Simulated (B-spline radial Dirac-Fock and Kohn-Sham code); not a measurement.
EELS cross sections of the I N1 (4s) edge

System: the I atom, configuration [Kr] 4d10 5s2 5p5. Model: the first Born approximation with generalised oscillator strengths from a Dirac-Hartree-Slater potential (longitudinal and transverse terms; continuum final states only, so no white lines or fine structure). Program: a radial B-spline solver. The edge is taken at 186.0 eV (tabulated value).

Input of the calculation (task.json; shells as n, l, electrons):

```json
{"items": [{
  "Z": 53,
  "q": 0,
  "cfg": [[1, 0, 2], [2, 0, 2], [2, 1, 6], [3, 0, 2], [3, 1, 6], [3, 2, 10], [4, 0, 2], [4, 1, 6], [4, 2, 10], [5, 0, 2], [5, 1, 5]],
  "A": 127,
  "rrms": 4.75,
  "do": "eels",
  "beams": [[60, 5], [60, 10], [60, 20], [60, 50], [80, 10], [80, 100], [100, 50], [100, 100], [120, 50], [120, 100], [200, 10], [200, 20], [300, 10], [300, 100]],
  "edges": {"N1": 186.0}
}]}
```

Launch: `python xray2_run.py task.json out`

Generalised oscillator strength df/dE of the whole subshell in 10⁻³ per eV, against momentum transfer:

```
q (1/a₀)  10 eV above  30 eV above  50 eV above  250 eV above
  0.0400         1.33         1.38         1.31         0.740
  0.0695         1.33         1.38         1.31         0.741
   0.121         1.33         1.38         1.30         0.741
   0.210         1.32         1.37         1.30         0.742
   0.365         1.30         1.35         1.29         0.746
   0.634         1.27         1.31         1.25         0.759
    1.10         1.41         1.35         1.16         0.797
    1.91         2.87         2.61         1.39         0.916
    3.33         5.51         6.86         3.95          1.42
    5.78         1.44         2.77         2.21          2.44
    10.0      0.00263      0.00588      0.00597        0.0390
    17.5      0.00116      0.00200      0.00192       0.00397
    30.3     3.01e-05     3.22e-05     3.54e-05      6.32e-05
```

As q goes to zero the values tend to the optical oscillator strength. At 250 eV above the edge the largest value on this grid is at q = 5.78 per a₀; a free electron at rest would take up the loss of 436 eV at q = 5.66 per a₀, where the Bethe ridge forms once the loss is well above the edge energy.
